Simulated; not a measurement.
Consider the ligand exchange at a B–C bond: `COB(O)C(C)C` + NH₃ → `COB(N)O` + `CCC`.

Program: an electronic-structure code. Geometries: PBE0-D4/def2-TZVP. ΔE: electronic, gas phase. CBS: MP2 limit from def2 TZ/QZ plus the TZ coupled-cluster correction, frozen cores. This one scheme is used for every species. DFT in def2-TZVPP. One conformer a species, not always the lowest.

```json
{"species": "`COB(O)C(C)C`", "PBE-D4 energy (Eh)": "-334.16701"}
{"species": "NH₃", "PBE-D4 energy (Eh)": "-56.51101"}
{"species": "`COB(N)O`", "PBE-D4 energy (Eh)": "-271.70506"}
{"species": "`CCC`", "PBE-D4 energy (Eh)": "-119.00868"}
```

Question: Work out ΔE.

Answer: ΔE = (-271.70506) + (-119.00868) − (-334.16701) − (-56.51101) = -0.03572 Eh = -22.4 kcal/mol. CCSD(T)/CBS gives -22.7 kcal/mol.

Largest T1 diagnostic among the species: 0.011.

From PBE to PBE0 (25 % exact exchange), in def2-TZVPP and without D4, ΔE moves by −0.9 kcal/mol. In def2-TZVPP, CCSD(T) changes the Hartree–Fock value by +6.6 kcal/mol (the triples alone add +1.0 kcal/mol) and MP2 changes it by +6.5 kcal/mol. The D4 term adds +2.4 kcal/mol with B3LYP and +1.5 kcal/mol with PBE0; it sums over pairs of atoms, weighted by their polarisabilities, and B3LYP, whose exchange is more repulsive, gets the larger term.

B3LYP here is the variant with VWN-RPA as its local correlation; programs differ in this.

Wall times of runs on species here (4 to 18 atoms): PBE0-D4/def2-TZVPP single point (4 runs), 0.46 to 3.9 s each on 2 to 4 threads, plus one NVIDIA H100 GPU for one of the runs; PBE0-D4/def2-TZVP vibrational analysis (3 runs), 7.5 s to 1.9 min each on 2 to 4 threads. The processor was AMD EPYC 7R13 (where recorded). Some hosts and some GPUs were shared, so the times are rough. The program was a development build.
